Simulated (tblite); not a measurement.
C3H5BF4O2.
Atom-mapped SMILES: `[BH2:1][O:2][CH2:3][C@H:4]([F:5])[O:6][C:7]([F:8])([F:9])[F:10]` (hydrogens: H11, H12 on B1; H13, H14 on C3; H15 on C4)

Computed with GFN2-xTB (tblite), gas phase: L-BFGS steps from a force-field or distance-geometry start until the largest atomic force falls under 0.01 eV/Å.

Step 63: E = -1015.8751 eV
```
atom  x, y, z in Å  |  force x, y, z in eV/Å
B1     -2.7526    0.5028   -0.0372   -0.021  -0.023  -0.007
O2     -1.7161   -0.1254   -0.5814   -0.019  -0.010   0.023
C3     -0.8584   -0.9959    0.1002    0.005   0.003   0.005
C4      0.5925   -0.6367   -0.2356    0.027   0.003  -0.002
F5      1.3666   -1.7578   -0.2729   -0.032  -0.056  -0.011
O6      1.1029    0.2120    0.7642   -0.037   0.079  -0.023
C7      2.2086    0.8966    0.4668    0.010   0.014   0.016
F8      3.2924    0.1392    0.2930   -0.003  -0.005   0.005
F9      2.4682    1.7406    1.4528   -0.001   0.001   0.015
F10     2.0876    1.6219   -0.6571   -0.007   0.004   0.014
H11    -3.3752    1.1581   -0.7802    0.040   0.005   0.028
H12    -3.0360    0.3868    1.1015    0.024   0.008  -0.018
H13    -1.0365   -2.0200   -0.2496    0.007   0.007  -0.019
H14    -1.0012   -0.9510    1.1856    0.012   0.003   0.006
H15     0.6530   -0.1633   -1.2265   -0.004  -0.031  -0.032
```

Step 64: E = -1015.8757 eV
```
atom  x, y, z in Å  |  force x, y, z in eV/Å
B1     -2.7496    0.5056   -0.0352    0.009  -0.031   0.007
O2     -1.7147   -0.1242   -0.5811   -0.005  -0.023   0.031
C3     -0.8581   -0.9983    0.0981    0.004  -0.008   0.007
C4      0.5943   -0.6396   -0.2345   -0.008   0.006   0.005
F5      1.3674   -1.7624   -0.2681   -0.041  -0.017  -0.007
O6      1.1005    0.2122    0.7651   -0.035   0.062  -0.033
C7      2.2045    0.8984    0.4663    0.012   0.018   0.006
F8      3.2890    0.1413    0.2952    0.003   0.006   0.009
F9      2.4619    1.7477    1.4480    0.004  -0.008   0.026
F10     2.0828    1.6199   -0.6601   -0.006   0.000   0.008
H11    -3.3672    1.1670   -0.7752    0.021   0.014   0.011
H12    -3.0322    0.3879    1.1033    0.019   0.005  -0.015
H13    -1.0343   -2.0214   -0.2563   -0.004   0.014  -0.023
H14    -1.0039   -0.9596    1.1838    0.020   0.011  -0.009
H15     0.6554   -0.1664   -1.2259    0.006  -0.049  -0.023
```

Step 65: E = -1015.8762 eV
```
atom  x, y, z in Å  |  force x, y, z in eV/Å
B1     -2.7465    0.5078   -0.0334    0.033  -0.031   0.017
O2     -1.7137   -0.1242   -0.5808    0.011  -0.028   0.029
C3     -0.8579   -1.0008    0.0964   -0.001  -0.016   0.006
C4      0.5957   -0.6422   -0.2335   -0.040   0.006   0.004
F5      1.3674   -1.7666   -0.2643   -0.042   0.021   0.005
O6      1.0974    0.2135    0.7654   -0.026   0.031  -0.039
C7      2.2009    0.9004    0.4662    0.007   0.020  -0.007
F8      3.2862    0.1438    0.2975    0.002   0.014   0.016
F9      2.4559    1.7542    1.4443    0.008  -0.016   0.031
F10     2.0780    1.6177   -0.6627    0.001   0.005   0.001
H11    -3.3588    1.1761   -0.7702    0.005   0.018  -0.003
H12    -3.0278    0.3885    1.1048    0.011   0.002  -0.004
H13    -1.0327   -2.0228   -0.2625   -0.010   0.019  -0.020
H14    -1.0060   -0.9667    1.1823    0.027   0.013  -0.021
H15     0.6575   -0.1705   -1.2260    0.013  -0.057  -0.012
```

Step 66: E = -1015.8768 eV
```
atom  x, y, z in Å  |  force x, y, z in eV/Å
B1     -2.7416    0.5106   -0.0307    0.044  -0.022   0.019
O2     -1.7124   -0.1248   -0.5801    0.022  -0.022   0.018
C3     -0.8577   -1.0045    0.0943   -0.007  -0.020   0.000
C4      0.5966   -0.6450   -0.2321   -0.059   0.002  -0.003
F5      1.3668   -1.7712   -0.2593   -0.033   0.051   0.025
O6      1.0931    0.2157    0.7655   -0.012  -0.005  -0.041
C7      2.1962    0.9031    0.4660   -0.004   0.019  -0.020
F8      3.2828    0.1475    0.3007    0.000   0.018   0.023
F9      2.4488    1.7622    1.4401    0.008  -0.026   0.030
F10     2.0717    1.6146   -0.6662    0.013   0.019  -0.009
H11    -3.3478    1.1876   -0.7639   -0.005   0.015  -0.010
H12    -3.0220    0.3891    1.1068    0.003   0.001   0.011
H13    -1.0313   -2.0243   -0.2715   -0.013   0.017  -0.011
H14    -1.0082   -0.9755    1.1802    0.031   0.010  -0.026
H15     0.6606   -0.1770   -1.2264    0.013  -0.056  -0.005
```

Task: Estimate the geometry and energy of step 67. (The exact step hangs on the optimiser's Hessian estimate; all steps are aligned on step 66, rigid shifts and turns removed.)

Result: E = -1015.8774 eV, largest force 0.077 eV/Å
```
atom  x, y, z in Å  |  force x, y, z in eV/Å
B1     -2.7346    0.5145   -0.0266    0.037  -0.003   0.012
O2     -1.7103   -0.1256   -0.5787    0.023  -0.006  -0.001
C3     -0.8578   -1.0096    0.0915   -0.013  -0.017  -0.008
C4      0.5967   -0.6485   -0.2302   -0.056  -0.003  -0.013
F5      1.3657   -1.7755   -0.2519   -0.012   0.060   0.047
O6      1.0877    0.2182    0.7654    0.000  -0.031  -0.037
C7      2.1902    0.9068    0.4655   -0.015   0.012  -0.029
F8      3.2785    0.1527    0.3049   -0.001   0.019   0.027
F9      2.4403    1.7719    1.4350   -0.001  -0.037   0.023
F10     2.0640    1.6108   -0.6710    0.026   0.037  -0.015
H11    -3.3343    1.2016   -0.7565   -0.007   0.004  -0.006
H12    -3.0152    0.3901    1.1100   -0.002   0.000   0.023
H13    -1.0300   -2.0259   -0.2842   -0.015   0.007   0.002
H14    -1.0106   -0.9870    1.1770    0.031   0.000  -0.023
H15     0.6652   -0.1864   -1.2268    0.006  -0.042  -0.003
```

The energy changes by -0.0006 eV. The first-order estimate −F·Δx gives -0.0009 eV and the mean of the old and new forces, exact on a quadratic surface, -0.0007 eV. The step makes an angle of 81° with the force vector and moves no atom by more than 0.021 Å.

What follows is the cost of the whole relaxation. On one thread, Arm Neoverse V1 (aarch64), shared host with 32 logical CPUs at a one-minute load of 29, this took 0.72 s.
